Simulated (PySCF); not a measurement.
## Diatomic cations of Na with the halogens

HF with double-zeta basis sets in PySCF, for the lowest determinant that a PBE0 search found; no spin–orbit coupling. De refers to high-spin ground-configuration atoms (the charge goes to the atom of lower measured ionisation energy or higher electron affinity, which is not always the lowest computed limit). A positive dipole points towards Na; it is taken about the centre of mass and depends on that origin.

```tsv
M	basis	reference	charged atom	state (unpaired electrons)	Re (Å)	ωe (cm⁻¹)	De (eV)	μ (D)
F	def2-SVP	UHF	Na+	doublet (π ↑)	2.480	139	0.19	5.11
Cl	def2-SVP	UHF	Na+	doublet (π ↑)	2.874	142	0.35	7.35
I	def2-SVP	UHF	Na+	doublet (π ↑)	3.248	115	0.36	11.41
At	def2-SVP	UHF	Na+	doublet (π ↑)	3.304	114	n/a	12.09
```

(1) The row for M = Br is missing. Estimate Re, ωe and De as the mean of the rows for Cl and I, and compare with the calculation.

Spin–orbit coupling is left out, which matters for elements this heavy, above all for dissociation energies. For an ion De counts to the pair picked by the measured ionisation energies or electron affinities, which need not be the lowest pair at this level. Hartree–Fock leaves out correlation, which carries a large part of most bond energies and some tenths to 1 eV of ionisation energies. States were picked by a PBE0 search and need not be the measured ground states.

Results:

(1) The means are 3.061 Å, 128 cm⁻¹ and 0.35 eV. UHF in def2-SVP gives NaBr⁺ as a doublet (π ↑) with Re = 3.031 Å, ωe = 123 cm⁻¹, De = 0.34 eV, so the estimate is off by +3.0 pm, +4 % and +0.01 eV.
